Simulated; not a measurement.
`BOC(C)=O` + `CC=N` → `BN=CC` + `CC(=O)O` at 500 K and 1 bar (ligand exchange at a B–O bond).

Computed with an electronic-structure code on PBE0-D4/def2-TZVP structures; ΔE is electronic, products minus reactants. CBS: MP2 limit from def2 TZ/QZ plus the TZ coupled-cluster correction, frozen cores. Each species was taken in one conformer, which may not be the lowest.

```tsv
species	CCSD(T)/CBS energy (Eh)	H − E (kJ/mol)	S (J/(mol·K))
`BOC(C)=O`	-254.28820	231.9	373.6
`CC=N`	-133.79309	207.6	299.1
`BN=CC`	-159.20986	246.2	346.9
`CC(=O)O`	-228.87529	193.9	329.7
```

H − E and S are ideal-gas, rigid-rotor, harmonic terms from PBE0-D4/def2-TZVP, for one conformer and one mirror image of each species. 1 Eh = 2625.50 kJ/mol, R = 8.31446 J/(mol·K).

Q: By hand: ΔE, ΔH, ΔS and ΔG.

A: ΔE = (-159.20986) + (-228.87529) − (-254.28820) − (-133.79309) = -0.00386 Eh = -10.1 kJ/mol. Δ(H − E) = 246.2 + 193.9 − 231.9 − 207.6 = 0.6, so ΔH = -9.5 kJ/mol. ΔS = 346.9 + 329.7 − 373.6 − 299.1 = 3.9 J/(mol·K). ΔG = -9.5 − 500 × (3.9)/1000 = -11.4 kJ/mol.

Q: By hand: the equilibrium constant, and the temperature at which ΔG would vanish if ΔH and ΔS stayed fixed.

A: log₁₀ K = −ΔG/(RT ln 10) = 1.2. ΔH and −TΔS have one sign here, so there is no such temperature. One of them is within its doubt of zero, so this could turn.

The number of gas molecules stays the same, so ΔS is small and ΔH decides. A doubt of 5 kJ/mol in ΔE shifts log₁₀ K by 0.5 here. Other conformers and mirror images would add mixing entropy, several J/(mol·K) or more a flexible species. These are equilibria of isolated gas molecules and say nothing of rates. Largest T1 diagnostic: 0.015 (customary marks: 0.02 for closed shells, 0.045 for open ones).

Wall-clock times of runs on species here (8 to 10 atoms): PBE0-D4/def2-TZVP relaxation (4 runs), 18 to 25 s each; PBE0-D4/def2-TZVP vibrational analysis (4 runs), 29 s to 1.7 min each. They ran on 2 to 4 threads of Arm Neoverse V1 or Arm Neoverse V2 (where recorded). Some hosts were shared with other jobs. The program was a development build.
